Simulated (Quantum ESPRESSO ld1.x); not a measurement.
Isoelectronic series with 82 electrons, all held in the configuration [Hg] 6p2, which need not be the ground one along the series. Calculated with ld1.x of Quantum ESPRESSO 7.5: scalar-relativistic Kohn-Sham, LDA (Slater exchange, VWN5 correlation), spin-polarised, spherical densities, point nucleus; open shells are filled with parallel spins first. Total energies (hartree) and orbital eigenvalues (eV) (* marks an orbital that is empty in some or all of the ions):

ion	E (hartree)	6d up*	6p down*	6p up	6s down
Rn4+	-23540.662	-27.5581	-44.1691	-45.8128	-61.5545
Ra6+	-24953.585	-50.1314	-72.3913	-74.2611	-94.4125
Th8+	-26420.130	-77.0265	-104.878	-106.953	-131.855
U10+	-27941.740	-107.905	-141.383	-143.651	-173.705
Pu12+	-29520.032	-142.560	-181.756	-184.208	-219.877
Cm14+	-31156.814	-180.854	-225.899	-228.530	-270.343
Cf16+	-32854.106	-222.690	-273.746	-276.552	-325.110
Fm18+	-34614.178	-267.997	-325.253	-328.232	-384.214
No20+	-36439.589	-316.721	-380.391	-383.542	-447.717

Cost: 9 timed runs behind this took 0.97 to 1.2 s of wall time each (median 1 s), on one thread of Intel Xeon at 2.6 GHz. The hosts were shared with other jobs, which can slow a run.
